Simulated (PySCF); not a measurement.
# Partial charges of `[H]B([H])N=C=S`

CH2BNS.
Geometry (PBE0-D3(BJ)/def2-SVP, Å), atoms numbered from 1 in this order:
```
atom  x, y, z in Å
B1     0.5818    1.0124    0.0010
H2     1.7878    0.9917    0.0526
H3    -0.0413    2.0456   -0.0412
N4    -0.1183   -0.2043   -0.0122
C5    -0.7143   -1.2423   -0.0046
S6    -1.4957   -2.6030    0.0043
```

Density: PBE0/pcSseg-1 (PySCF); schemes: Mulliken, IAO, Hirshfeld and ESP-fitted. Isolated species at its PBE0-D3(BJ)/def2-SVP geometry, gas phase.

Task: Tabulate the Mulliken, IAO, Hirshfeld and ESP-fitted charges.

Result: In e; atoms taken as equivalent share a row and are averaged (×n: the atom named and its like, n in all):

```json
{"atom": "B1", "environment": "boron bonded to N and 2 H", "Mulliken": "+0.210", "IAO": "+0.089", "Hirshfeld": "+0.180", "ESP-fitted": "+0.273"}
{"atom": "H2/H3", "environment": "hydrogen on B1", "Mulliken": "-0.012", "IAO": "+0.018", "Hirshfeld": "-0.047", "ESP-fitted": "-0.101"}
{"atom": "N4", "environment": "nitrogen bonded to B and C", "Mulliken": "-0.471", "IAO": "-0.226", "Hirshfeld": "-0.129", "ESP-fitted": "+0.072"}
{"atom": "C5", "environment": "carbon bonded to N and S", "Mulliken": "+0.255", "IAO": "+0.083", "Hirshfeld": "+0.106", "ESP-fitted": "-0.136"}
{"atom": "S6", "environment": "sulfur bonded to C", "Mulliken": "+0.030", "IAO": "+0.019", "Hirshfeld": "-0.063", "ESP-fitted": "-0.008"}
```

Mean size of the charges over all atoms: Mulliken 0.165 e, ESP-fitted 0.115 e, Hirshfeld 0.096 e, IAO 0.075 e. Each set sums to the total charge, 0, to within 0.001 e. The ESP scheme fits charges at the nuclei, held to the total charge, to the electrostatic potential on points at 1.4 to 2.0 times the van der Waals radii.

Lowest charge. The schemes don't all agree: Mulliken N4 (-0.471); IAO N4 (-0.226); Hirshfeld N4 (-0.129); ESP-fitted C5 (-0.136).

Highest charge. The schemes don't all agree: Mulliken C5 (+0.255); IAO B1 (+0.089); Hirshfeld B1 (+0.180); ESP-fitted B1 (+0.273).

Task: How closely do the schemes follow one another over all atoms?

Result: Correlation coefficient and root-mean-square difference: Mulliken with IAO 0.98, 0.133 e; Mulliken with Hirshfeld 0.83, 0.158 e; IAO with Hirshfeld 0.75, 0.075 e; Hirshfeld with ESP-fitted 0.39, 0.139 e; Mulliken with ESP-fitted -0.05, 0.279 e; IAO with ESP-fitted -0.08, 0.182 e.

Task: How many electrons does the Hirshfeld scheme count on N4?

Result: Z − q = 7 − (-0.129) = 7.129.

The PBE0/pcSseg-1 NMR shielding run behind this (6 atoms in its input) needed 3.4 s of wall time on one thread (processor not recorded).
